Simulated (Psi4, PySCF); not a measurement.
PySCF was given this input:
```python
from pyscf import gto, scf, dft

mol = gto.M(
    atom='''
Al    0.712480    1.090169    0.916447
H     2.259694    0.825679    0.692636
H     0.184205    2.474168    0.331014
H     0.201268    0.753315    2.379016
C     0.260725    0.005916   -1.576641
N    -0.164116   -0.306283   -0.213466
C    -1.595996   -0.059358   -0.055509
C     0.192719   -1.671939    0.163492
H    -0.301767   -0.568991   -2.316603
H     1.324605   -0.210970   -1.693265
H     0.100699    1.073034   -1.772696
H    -1.909524   -0.324667    0.956317
H    -2.186610   -0.635253   -0.772432
H    -1.801596    1.006158   -0.214228
H    -0.304546   -2.406199   -0.474987
H     1.272659   -1.807027    0.077681
H    -0.097205   -1.855185    1.199950
''',
    basis='6-31g*',
    charge=1,
    spin=1,
    verbose=4,
)

mf = dft.UKS(mol)
mf.xc = 'b3lyp5'
mf.grids.atom_grid = (99, 590)
mf.grids.prune = None
mf.kernel()
```

**Question.** Write the same job for Psi4.

**Answer.** Several could match; the one computed here: 
```
memory 2 GB

molecule {
1 2
Al    0.71248007    1.09016912    0.91644691
H     2.25969373    0.82567923    0.69263644
H     0.18420506    2.47416830    0.33101373
H     0.20126794    0.75331462    2.37901565
C     0.26072494    0.00591586   -1.57664093
N    -0.16411570   -0.30628281   -0.21346564
C    -1.59599639   -0.05935777   -0.05550945
C     0.19271918   -1.67193856    0.16349166
H    -0.30176675   -0.56899093   -2.31660251
H     1.32460460   -0.21096976   -1.69326515
H     0.10069949    1.07303420   -1.77269646
H    -1.90952416   -0.32466659    0.95631666
H    -2.18661000   -0.63525319   -0.77243197
H    -1.80159568    1.00615841   -0.21422831
H    -0.30454576   -2.40619877   -0.47498717
H     1.27265874   -1.80702686    0.07768064
H    -0.09720463   -1.85518484    1.19995045
}

set {
  basis 6-31g*
  reference uks
  scf_type pk
  puream true
  d_convergence 1e-8
  dft_radial_points 99
  dft_spherical_points 590
}

energy('b3lyp5')
print_variables()
```

Both were run: PySCF gave -418.191004 Eh and Psi4 -418.191003 Eh, 0.002 mEh apart.
